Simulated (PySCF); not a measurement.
PhCHF2, C7H6F2.
SMILES with atom numbers: `[F:1][CH:2]([F:3])[c:4]1[cH:5][cH:6][cH:7][cH:8][cH:9]1` (hydrogens: H10 on C2; H11 on C5; H12 on C6; H13 on C7; H14 on C8; H15 on C9)

Structure optimised with GFN2-xTB, isolated species.

Problem. Give the optimised bond lengths and angles.

Solution. 
| bond | length (pm) | order |
| --- | --- | --- |
| F1–C2, C2–F3 | 136.0 | single |
| C2–C4 | 150.3 | single |
| C4–C5, C4–C9 | 138.8 | aromatic |
| C5–C6, C8–C9 | 138.3 | aromatic |
| C6–C7, C7–C8 | 138.5 | aromatic |
| C2–H10 | 110.1 | single |
| C5–H11, C9–H15 | 108.0 | single |
| C6–H12, C8–H14 | 107.9 | single |
| C7–H13 | 108.0 | single |

Bonds in one row agree within 1 pm and their mean is given. Orders are formal, as drawn. A selection of angles:
| angle | degrees |
| --- | --- |
| F1–C2–F3 | 105.5 |
| F1–C2–C4 | 111.1 |
| F1–C2–H10 | 107.5 |
| C4–C2–H10 | 113.3 |
| C2–C4–C5 | 119.3 |
| C2–C4–C9 | 120.6 |
| C5–C4–C9 | 120.1 |
| C4–C5–C6 | 119.9 |
| C4–C5–H11 | 119.4 |
| C6–C5–H11 | 120.7 |
| C5–C6–C7 | 120.0 |
| C5–C6–H12 | 119.8 |
| C7–C6–H12 | 120.2 |
| C6–C7–C8 | 120.1 |
| C6–C7–H13 | 120.0 |
| C8–C9–H15 | 120.2 |

Torsions: F1–C2–C4–C5 -61° (synclinal). The mirror-image conformer, all signs reversed, is as good.

The 6-membered ring C4–C5–C6–C7–C8–C9 has internal angles of 119.8° to 120.1°; it is planar, 0.00 Å rms from its mean plane, widest ring torsion 0°. Of the pairs four or more bonds apart, H10···H15 is among the closest relative to their van der Waals radii: 2.40 Å, 100 % of the sum of Bondi's values. The 7 C–C bonds span 1.383 Å (C5–C6, aromatic) to 1.503 Å (C2–C4, drawn single), a spread of 0.120 Å.

Point group: near Cs, missed by 0.10 Å at most; the miss may be what the optimiser left on a soft mode. Not checked by GFN2-xTB frequencies. One conformer, not necessarily the lowest.

All values are computed, not measured.

Time and hardware: the B3LYP/pcJ-1 indirect spin-spin coupling run behind this (15 atoms in its input) took 77 s of wall time on one thread (processor not recorded).
